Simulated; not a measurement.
Values are calculated unless marked as measured or tabulated.
All-electron atom: neutral nitrogen in [He] 2s2 2p3 (the NIST ground configuration). Code: a radial shooting solver on a logarithmic mesh with Libxc functionals. Model: scalar-relativistic Kohn-Sham, RPBE, spin-polarised, spherical densities, point nucleus; open shells are filled with parallel spins first.

Local quantities along the radius. ELF = 1/(1 + alpha^2) is the electron localisation function; alpha = (tau - tau_W)/tau_unif compares the Pauli kinetic energy density with that of the uniform gas (summed over spins); -r V(r) is the screened charge that the Kohn-Sham potential of spin up presents (atomic units); r v_xc is r times the local exchange-correlation potential of spin up (hartree bohr). tau is taken from the large components.

r (bohr)	ELF	alpha	-r V(r)	r v_xc
0.008871	1.000	0.002173	6.921	-0.08326
0.01101	1.000	0.002258	6.893	-0.09494
0.01366	1.000	0.002372	6.859	-0.1091
0.01709	1.000	0.002530	6.815	-0.1270
0.02122	1.000	0.002737	6.762	-0.1477
0.02633	1.000	0.003020	6.696	-0.1723
0.03268	1.000	0.003416	6.613	-0.2011
0.04056	1.000	0.003987	6.512	-0.2344
0.05034	1.000	0.004837	6.388	-0.2722
0.06248	1.000	0.006163	6.237	-0.3141
0.07816	1.000	0.008451	6.050	-0.3605
0.09701	1.000	0.01239	5.837	-0.4061
0.1204	1.000	0.01997	5.591	-0.4494
0.1494	0.999	0.03615	5.314	-0.4858
0.1855	0.994	0.07505	5.005	-0.5096
0.2302	0.968	0.1814	4.665	-0.5152
0.2857	0.799	0.5016	4.294	-0.5022
0.3574	0.325	1.442	3.876	-0.4748
0.4435	0.120	2.709	3.423	-0.4289
0.5505	0.165	2.252	3.059	-0.5136
0.6832	0.486	1.029	2.720	-0.6613
0.8479	0.786	0.5216	2.318	-0.7627
1.052	0.875	0.3786	1.912	-0.8352
1.306	0.887	0.3565	1.531	-0.8610
1.634	0.858	0.4064	1.189	-0.8296
2.028	0.773	0.5426	0.9026	-0.7330
2.517	0.586	0.8408	0.6479	-0.5799
3.124	0.311	1.487	0.4850	-0.4625
3.877	0.104	2.941	0.4956	-0.4897
4.812	0.022	6.716	0.4090	-0.4079
5.972	0.003	19.25	0.2417	-0.2415

On this mesh the ELF has minima near r = 0.49 bohr, which separate the shells, and maxima near 1.3 (0.89).

The calculation behind this needed 0.07 s of wall time on one thread (processor not recorded).
